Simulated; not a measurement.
Species: Pa3+. Configuration: [Rn] 5f2. All-electron calculation, scalar-relativistic Kohn-Sham, PBE, spin-unpolarised, spherical densities, point nucleus. Program: a radial shooting solver on a logarithmic mesh with Libxc functionals.

Radial electron density D(r) = 4 pi r^2 rho(r):

```
   r/bohr * D(r) (the largest magnitude, 178, reaches the edge; | marks zero)
0.0009883 |     *
 0.001151 |       *
 0.001329 |        *
 0.001547 |          *
 0.001786 |            *
 0.002063 |               *
 0.002402 |                  *
 0.002774 |                     *
 0.003204 |                        *
 0.003729 |                           *
 0.004307 |                              *
 0.004974 |                                 *
 0.005791 |                                    *
 0.006688 |                                      *
 0.007785 |                                       *
 0.008991 |                                        *
  0.01038 |                                       *
  0.01209 |                                      *
  0.01396 |                                    *
  0.01612 |                                   *
  0.01877 |                                   *
  0.02168 |                                    *
  0.02503 |                                        *
  0.02914 |                                             *
  0.03366 |                                                  *
  0.03918 |                                                      *
  0.04525 |                                                      *
  0.05226 |                                                   *
  0.06084 |                                               *
  0.07026 |                                           *
  0.08115 |                                           *
  0.09447 |                                               *
   0.1091 |                                                   *
    0.127 |                                                    *
   0.1467 |                                              *
   0.1694 |                                      *
   0.1972 |                                *
   0.2278 |                                *
    0.263 |                                   *
   0.3062 |                                     *
   0.3536 |                                 *
   0.4084 |                        *
   0.4754 |                *
   0.5491 |            *
   0.6392 |           *
   0.7382 |          *
   0.8526 |        *
   0.9925 |      *
    1.146 |    *
    1.324 |   *
    1.541 |  *
     1.78 | *
    2.055 | *
    2.393 |*
    2.763 *
    3.217 *
    3.715 *
    4.291 *
    4.995 *
    5.769 *
```

D(r) has 4 maxima, at r = 0.00878, 0.0431, 0.120, 0.297 bohr, and minima at 0.0176, 0.0761, 0.212 bohr, inside which lie 1.85, 10.88, 30.05 electrons.

Run time: the run behind this took 0.18 s of wall time on one thread (processor not recorded).
